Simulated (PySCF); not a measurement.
Members of one family of related compounds. Method: TDDFT PBE0/def2-SVPD, vertical, gas phase, core orbitals frozen in the response (PySCF). Geometries: PBE0-D3(BJ)/def2-SVP; one conformer of each isolated species. Triplets are in the Tamm–Dancoff approximation. 'Strongest' means the level of largest summed f among the lowest 10 singlets; it needn't be the same kind of state in each.

Task: Rank by computed HOMO energy, lowest first.
A. `CC(=O)N[C@@H]1CN[SiH2]C1`
B. `C(/[C@@H]1CN[SiH2]C1)=N\C`
C. `[C@@H]1(C(=S)C)CN[SiH2]C1`
D. `COC[C@@H]1CN[SiH2]C1`

Result: A (-6.90 eV), B (-6.65 eV), D (-6.43 eV), C (-6.18 eV).

| SMILES | HOMO (eV) | α (au) | strongest (eV) | T1 (eV) | first f ≥ 0.01 (nm) | S1 mainly |
| --- | --- | --- | --- | --- | --- | --- |
| CC(=O)N[C@@H]1CN[SiH2]C1 | -6.90 | 102.9 | 7.03 | 5.17 | 186 | H-1→L+2 (74%) |
| C/N=C/[C@@H]1CN[SiH2]C1 | -6.65 | 102.2 | 6.13 | 4.29 | 210 | H-1→L (55%) |
| COC[C@@H]1CN[SiH2]C1 | -6.43 | 98.5 | 6.97 | 5.42 | 178 | H→L+1 (62%) |
| CC(=S)[C@@H]1CN[SiH2]C1 | -6.18 | 114.3 | 5.44 | 2.06 | 228 | H→L (93%) |

H and L stand for HOMO and LUMO.

Time and hardware: 4 timed runs behind this (TDDFT PBE0/def2-SVPD; inputs of 19 to 21 atoms) took 7.6 to 18 min of wall time each, on one thread of AMD EPYC. The hosts were shared, so the times are rough.
